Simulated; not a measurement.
Consider the redistribution: `[NH2][Ga]([F])[F]` + `N=C([SiH3])O[SiH3]` → `[NH2][Ga]([F])[O][SiH3]` + `N=C(F)[SiH3]`.

Computed with an electronic-structure code on PBE0-D4/def2-TZVP structures; ΔE is electronic, products minus reactants. CBS: MP2 limit from def2 TZ/QZ plus the TZ coupled-cluster correction, frozen cores. Functionals use def2-TZVPP. B3LYP here is the variant with VWN-RPA as its local correlation; programs differ in this. For Ga outer-core shells are correlated without core-valence functions, which leaves a few kJ/mol of doubt a bond. Scalar relativity is left out up to krypton. Each species was taken in one conformer, which may not be the lowest.

`[NH2][Ga]([F])[F]`:

```xyz
6

N    -0.078    1.031    0.028
Ga    0.072   -0.748   -0.109
F     1.600   -1.567    0.019
F    -1.287   -1.772   -0.470
H     0.671    1.587    0.403
H    -0.978    1.469    0.129
```

`N=C([SiH3])O[SiH3]`:

Cartesian coordinates in Å:
```
N -0.226 -0.485 1.340
C 0.254 0.084 0.316
Si 1.835 1.130 0.182
O -0.402 -0.039 -0.852
Si -1.827 -0.953 -0.859
H 0.337 -0.337 2.171
H 1.484 2.496 -0.276
H 2.764 0.497 -0.786
H 2.450 1.179 1.532
H -1.566 -2.364 -0.502
H -2.243 -0.858 -2.279
H -2.860 -0.350 0.012
```

`[NH2][Ga]([F])[O][SiH3]`:

```xyz
10

N     1.619   -1.729   -1.130
Ga    0.667   -0.824    0.088
F     0.678   -1.327    1.763
O    -0.382    0.534   -0.314
Si   -1.425    1.533    0.454
H     1.769   -1.362   -2.054
H     2.330   -2.383   -0.852
H    -0.737    2.302    1.528
H    -2.548    0.771    1.064
H    -1.972    2.484   -0.547
```

`N=C(F)[SiH3]`:

```xyz
8

N     0.987    1.510    0.564
C     0.767    0.515   -0.157
F     1.665    0.250   -1.127
Si   -0.655   -0.746   -0.143
H     0.256    1.622    1.261
H    -0.098   -2.100    0.086
H    -1.564   -0.356    0.962
H    -1.358   -0.696   -1.447
```

| level | ΔE (kJ/mol) | difference from CCSD(T)/CBS |
| --- | --- | --- |
| PBE-D4 | 37.9 | 5.3 |
| r2SCAN-D4 | 34.2 | 1.6 |
| B3LYP-D4 | 34.0 | 1.4 |
| ωB97X-V | 33.8 | 1.2 |
| PBE | 35.5 | 2.9 |
| r2SCAN | 33.5 | 0.9 |
| SCS-MP2/def2-TZVPP | 34.3 | 1.7 |
| CCSD(T)/def2-TZVPP | 33.5 | 0.9 |
| HF/def2-QZVPP | 25.3 | -7.3 |
| MP2/CBS(def2) | 37.5 | 4.9 |
| CCSD(T)/CBS | 32.6 | 0 |

Largest T1 diagnostic among the species: 0.014.

The D4 term adds +3.8 kJ/mol with B3LYP and +2.0 kJ/mol with PBE0; it sums over pairs of atoms, weighted by their polarisabilities, and B3LYP, whose exchange is more repulsive, gets the larger term. In def2-TZVPP, CCSD(T) changes the Hartree–Fock value by +8.7 kJ/mol (the triples alone add +2.1 kJ/mol) and MP2 changes it by +13.6 kJ/mol.

CCSD(T)/CBS has its own doubt, a few kJ/mol and more with outer-core shells, so smaller differences from it don't rank the levels.

Wall times of runs on species here (6 to 12 atoms): PBE-D4/def2-TZVPP single point (4 runs), 2 to 4.1 s each on 2 to 4 threads; r2SCAN-D4/def2-TZVPP single point (4 runs), 3.7 to 7 s each on 2 to 4 threads; B3LYP-D4/def2-TZVPP single point (4 runs), 2.8 to 8 s each on 2 to 4 threads; MP2/def2-QZVPP single point (4 runs), 4.5 to 29 s each on 2 to 4 threads, plus one NVIDIA H100 GPU for one of the runs; PBE0-D4/def2-TZVP relaxation (4 runs), 19 s to 2.7 min each on 2 to 4 threads; PBE0-D4/def2-TZVP vibrational analysis (3 runs), 77 s to 3.8 min each on 2 threads. They ran on Arm Neoverse V1 or Arm Neoverse V2 (where recorded). Some hosts and some GPUs were shared with other jobs. The program was a development build.
